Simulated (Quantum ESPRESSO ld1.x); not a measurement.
The americium ion Am58+, configuration [Kr] 4d1. Method: scalar-relativistic Kohn-Sham, LDA (Slater exchange, VWN5 correlation), spin-polarised, spherical densities, point nucleus; open shells are filled with parallel spins first; computed with ld1.x of Quantum ESPRESSO 7.5.

Unscreened Slater integrals over Kohn-Sham orbitals (eV). They are taken over the spin-up orbitals.

F0(4d,4d): 84.378
F2(4d,4d): 42.768
F4(4d,4d): 29.199
F0(4d,4p): 83.748
F2(4d,4p): 42.571
G1(4d,4p): 52.532
G3(4d,4p): 33.804
F0(4d,4s): 85.813
G2(4d,4s): 42.549
F0(4d,3d): 107.51
F2(4d,3d): 33.034
F4(4d,3d): 16.844
G0(4d,3d): 10.373
G2(4d,3d): 13.494
G4(4d,3d): 10.718
F0(4p,4p): 83.422
F2(4p,4p): 43.128
F0(4p,4s): 85.386
G1(4p,4s): 56.888
F0(4p,3d): 105.41
F2(4p,3d): 31.064
G1(4p,3d): 10.017
G3(4p,3d): 10.220
F0(4s,4s): 87.607
F0(4s,3d): 109.20
G2(4s,3d): 10.906
F0(3d,3d): 189.41
F2(3d,3d): 97.155
F4(3d,3d): 62.666

Derived for the open shells (J is the average intra-shell exchange parameter used in DFT+U). 4d: Racah B = F2/49 - 5 F4/441 = 0.5418 eV, C = 35 F4/441 = 2.317 eV, C/B = 4.28, F4/F2 = 0.683, J = (F2 + F4)/14 = 5.140 eV.

Cost: the calculation behind this took 0.79 s of wall time on one thread (processor not recorded).
